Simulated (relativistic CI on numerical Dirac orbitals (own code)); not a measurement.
A reference radial Dirac CI calculation of Md+ gave the lowest total energy -35701.37910 Ha in 27 SCF steps, from this input:

```
atom Md  Z=101  charge=1  electrons=100
nucleus A=258  rms_radius_fm=5.8921
hamiltonian dirac-coulomb  breit=on  qed=on  c_scale=1
orbitals kli  potential=per-configuration
slater_scale 1
correlation none
mixing on
grid step=0.0125 r_max=161.8
scf mixing=0.4 start=green max_iterations=150 tolerance=2e-08 node_fill=0.05
configurations
  [Rn] 5f13 7s
  [Rn] 5f14
end
```

One setting was then changed (and the iteration limit cut to 50), and the output read:

```
SCF 1: [Rn] 5f13 7s
 iter      energy (Ha)   residual   last orbital (Ha)
      1s not found; potential halved back
error: SCF of 1s2 2s2 2p6 3s2 3p6 3d10 4s2 4p6 4d10 4f14 5s2 5p6 5d10 5f13 6s2 6p6 7s stopped: an orbital could not be found
end: not converged
```

Question: Which setting was changed?
A. Slater scale
B. configuration list
C. start potential
D. speed of light

Answer: D. The speed of light × 0.2. This setting is bad on purpose; its numbers may not be properties of the ion.
